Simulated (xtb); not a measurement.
xtb input (GFN2-xTB):

```bash
xtb mol.xyz --gfn 2 --ohess tight --chrg 0 --uhf 0
```
mol.xyz:
```
11

C      1.50478095     0.11948026     0.21067985
C      0.03604294     0.12403412     0.02037114
C     -1.00597896     0.96730066     0.00444307
F     -0.97794762     2.33733193     0.22487190
O     -1.95447523     0.10570395    -0.15649048
C     -1.05874699    -1.00274463    -0.25084497
H      1.82641004     0.51047533     1.16477066
H      2.01032855     0.80818695    -0.57374438
H      1.97028948    -0.85805376     0.05593126
H     -1.24433162    -1.70787405     0.56869884
H     -1.04852732    -1.45783968    -1.19270722
```

End of the output:

```
         :::::::::::::::::::::::::::::::::::::::::::::::::::::
         :: total free energy         -19.802683486792 Eh   ::
         ::.................................................::
         :: total energy              -19.855205021997 Eh   ::
         :: zero point energy           0.081279110278 Eh   ::
         :: G(RRHO) w/o ZPVE           -0.028757575073 Eh   ::
         :: G(RRHO) contrib.            0.052521535205 Eh   ::
         :::::::::::::::::::::::::::::::::::::::::::::::::::::
imag cut-off (cm-1) :    5.00
 found            1  significant imaginary frequency
 writing imag mode distorted coords to xtbhess.xyz
 for further optimization.

optimized geometry written to: xtbopt.xyz

           -------------------------------------------------
          | TOTAL ENERGY              -19.855205021997 Eh   |
          | TOTAL ENTHALPY            -19.767733997164 Eh   |
          | TOTAL FREE ENERGY         -19.802683486792 Eh   |
          | GRADIENT NORM               0.000249880712 Eh/α |
          | HOMO-LUMO GAP               4.896291622492 eV   |
           -------------------------------------------------

------------------------------------------------------------------------
Note: The following floating-point exceptions are signalling: IEEE_UNDERFLOW_FLAG IEEE_DENORMAL
normal termination of xtb
------------------------------------------------------------------------
 total:
 SCF:
 ANC optimizer:
 analytical hessian:
```
